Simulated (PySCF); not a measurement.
CLi₆, SMILES [Li][C]([Li])([Li])([Li])(->[Li])->[Li]. Atoms are numbered in the order given.

```xyz
7

C      0.0000     0.0000     0.0000
Li     0.0000     1.9838     0.0000
Li     0.0000    -1.9838     0.0000
Li    -1.9838     0.0000     0.0000
Li     1.9838     0.0000     0.0000
Li     0.0000     0.0000     1.9838
Li     0.0000     0.0000    -1.9838
```
Charge 0, spin multiplicity 1.

Geometry: B3LYP-D3(BJ)/def2-TZVP.

Level of theory: B3LYP/pcSseg-2 in PySCF.

GIAO shieldings, no solvent; atoms alike by connectivity are averaged. δ = σ(ref) − σ: ¹³C against TMS (σ = 181.3 ppm), references at their B3LYP-D3(BJ)/def2-TZVP geometries, non-relativistic.

```json
[
 {"nucleus": "¹³C", "atoms": "C1", "count": "1", "δ (ppm)": "65.7"}
]
```
